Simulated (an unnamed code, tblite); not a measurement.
Removing an electron: [Cu(CN)4]- (CuC4N4⁻). Total charge -1; singlet. Geometry: r2SCAN-D4/def2-SVPD. The unnamed code, gas phase; energy differences of separate SCF runs; the oxidised species was run as a doublet alone.

Cartesian coordinates in Å:
```
Cu 0.000 0.000 0.000
C -1.653 0.280 0.851
N -2.678 0.455 1.379
C 0.112 1.836 -0.387
N 0.182 2.975 -0.630
C 1.653 -0.280 -0.849
N 2.680 -0.453 -1.375
C -0.112 -1.836 0.386
N -0.184 -2.976 0.625
```

The xTB rows come from tblite. HOMO above LUMO, or a gap near zero within one spin, warns that the state may not be the lowest or that an electron is smeared out.

Estimate orbital energies and vertical ionisation energies at: GFN1-xTB; GFN2-xTB; PBE-D4/def2-TZVPD; r2SCAN-D4/def2-TZVPD; PBE0-D4/def2-TZVPD.


| level | −HOMO (eV) | vertical IE (eV) | −LUMO (eV) | HOMO–LUMO gap (eV) | remarks |
| --- | --- | --- | --- | --- | --- |
| GFN1-xTB | 7.79 | 10.41 | 4.07 | 3.73 | – |
| GFN2-xTB | 7.04 | 10.02 | 3.47 | 3.57 | – |
| PBE-D4/def2-TZVPD | 4.40 | 6.86 | 0.97 | 3.43 | gap within one spin near zero (doublet) |
| r2SCAN-D4/def2-TZVPD | 4.72 | 7.10 | 1.08 | 3.63 | gap within one spin near zero (doublet) |
| PBE0-D4/def2-TZVPD | 5.80 | 7.51 | 0.21 | 5.59 | – |

  Raw xTB energy differences between charge states are shifted by several eV; the methods need an empirical correction for them.

Time and hardware: inputs of 9 atoms, on Intel Xeon 6975P-C. PBE0-D4/def2-TZVPD single point in the unnamed code (2 runs), 9 s to 3 min each on 4 threads. The hosts were shared, so the times are rough. The unnamed code was a development build.
